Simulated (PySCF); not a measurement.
Identify the unknown among the candidates.

All candidates are C3H7N3Si.

| technique | computed result |
| --- | --- |
| NMR, other nuclei | isotropic shieldings of nuclei other than C and H, by class: -151 (1 N), -116 (1 N), 0 (1 N), 439 (1 Si) ppm [GIAO PBE0/pcSseg-1] |
| Rotational structure | rotational constants A, B, C: 3.757, 1.941, 1.310 GHz [GFN2-xTB] |
| 13C NMR | chemical shifts (computed TMS as zero) by class: 148.3 (1 C), 128.6 (1 C), 36.4 (1 C) ppm [GIAO PBE0/pcSseg-1] |
| Polarisability | 80.2 au [CAM-B3LYP/def2-SVPD] |
| UV, strongest line | among the 8 lowest singlet transitions: S2 at 6.46 eV (192 nm, f = 0.225) [TDDFT CAM-B3LYP/def2-SVPD] |
| Triplet | lowest triplet excitation (Tamm–Dancoff): 4.51 eV [TDA CAM-B3LYP/def2-SVPD] |

Gas-phase values; electronic properties from PySCF, density fitting. Levels stand in brackets. Geometry: GFN2-xTB; no solvent, vibrations or thermal averaging. Each NMR value is the plain mean over a class of atoms that symmetry, rotation or inversion makes alike.

Question: Which candidate is it?
A. `N#C[Si]1(N)CNC1`
B. `Cn1cnnc1[SiH3]`
C. `Cc1cn([SiH3])nn1`
D. `Cn1nncc1[SiH3]`
E. `Cc1cnn([SiH3])n1`

Answer: D. It is `Cn1nncc1[SiH3]`. Numbering: `[CH3:1][n:2]1[n:3][n:4][cH:5][c:6]1[SiH3:7]`. Its formula, C3H7N3Si, gives 3 degrees of unsaturation: 1 ring and 2 π bonds in the structure found (Kekulé form). 3 carbons fall into 3 classes; from least to most shielded: aromatic CH next to a ring nitrogen [C5] (148.3 ppm), substituted aromatic carbon [C6] (128.6 ppm), N-methyl carbon [C1] (36.4 ppm). The other shieldings belong to: -151 ppm, pyridine-type nitrogen [N3]; -116 ppm, pyridine-type nitrogen [N4]; 0 ppm, pyrrole-type nitrogen [N2]; 439 ppm, SiH3 silicon [Si7]. The optimised geometry has point group Cs and is an asymmetric top.

The others, at the same levels:
- `N#C[Si]1(N)CNC1` fails: it has 2 carbon classes against 3; its computed 13C shifts are 125.7 (1 C), 49.8 (2 C) ppm, lowest triplet excitation (Tamm–Dancoff) is 5.42 eV (against 4.51 eV) and strongest line among the 8 lowest singlet transitions is S8 at 7.08 eV (175 nm, f = 0.157) (against S2 at 6.46 eV).
- `Cc1cn([SiH3])nn1` fails: its computed 13C shifts are 148.7 (1 C), 131.7 (1 C), 12.7 (1 C) ppm, strongest line among the 8 lowest singlet transitions is S2 at 6.26 eV (198 nm, f = 0.091) (against S2 at 6.46 eV) and rotational constant A is 7.276 GHz (against 3.757 GHz).
- `Cc1cnn([SiH3])n1` fails: its computed 13C shifts are 151.1 (1 C), 142.8 (1 C), 13.0 (1 C) ppm, lowest triplet excitation (Tamm–Dancoff) is 4.76 eV (against 4.51 eV) and rotational constant A is 6.415 GHz (against 3.757 GHz).
- `Cn1cnnc1[SiH3]` fails: its computed 13C shifts are 150.4 (1 C), 149.0 (1 C), 32.0 (1 C) ppm and lowest triplet excitation (Tamm–Dancoff) is 4.83 eV (against 4.51 eV).

Each candidate is one conformer, not necessarily the lowest. Dipoles, sizes and rotational constants follow the conformer. The torsions of the flexible species, by atom-mapped SMILES:
- `[N:1]#[C:2][Si:3]1([NH2:4])[CH2:5][NH:6][CH2:7]1`: H–N4–Si3–C2 -68°, H–N4–Si3–C2 69°

Wall-clock times with 14 atoms in the input: PBE0/pcSseg-1 NMR shielding (5 runs), 15 to 65 s each; TDDFT CAM-B3LYP/def2-SVPD (5 runs), 37 to 76 s each. They ran on one thread of various Arm Neoverse processors (where recorded). This isn't a like-for-like benchmark. Some hosts were shared with other jobs.
